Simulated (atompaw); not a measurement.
PBE PAW (atompaw) dataset for Be (Z = 4), scalar-relativistic all-electron reference.

Be (Z = 4), PAW, made with atompaw 4.2.0.5 (PBE, scalar-relativistic). Core none, reference 1s2 2s2 2p0. Waves: 1s (bound): rc 0.40 bohr; 2s (bound): rc 3.00 bohr; 2p (bound, empty): rc 3.00 bohr; 2p channel at 0.15 Ry: rc 3.00 bohr; 3d channel at -0.05 Ry: rc 3.00 bohr. Local part: ultrasoft scheme with l = 3 at 1 Ry, radius 2.20 bohr. Core correction: none. Augmentation charge: sinc compensation charge, radius 2.90 bohr; PAW radius 3.00 bohr; waves and projectors: custom rrkj gramschmidtortho.

All-electron outer shells of the reference configuration (PBE, scalar-relativistic, ld1.x):

```json
{"shell": "1s", "level (eV)": "-106.21", "outermost node (bohr)": "–", "outermost maximum (bohr)": "0.27"}
{"shell": "2s", "level (eV)": "-5.61", "outermost node (bohr)": "0.59", "outermost maximum (bohr)": "2.04"}
{"shell": "2p", "level (eV)": "-2.02", "outermost node (bohr)": "–", "outermost maximum (bohr)": "2.28"}
```

Q: Is a potential produced?

A: No. atompaw 4.2.0.5 stopped with "atompaw: The overlap operator has at least one negative eigenvalue!": the overlap operator built from these waves and projectors is not positive definite.

Timing: the atompaw run behind this lasted 0.52 s of wall time on one thread (processor not recorded).
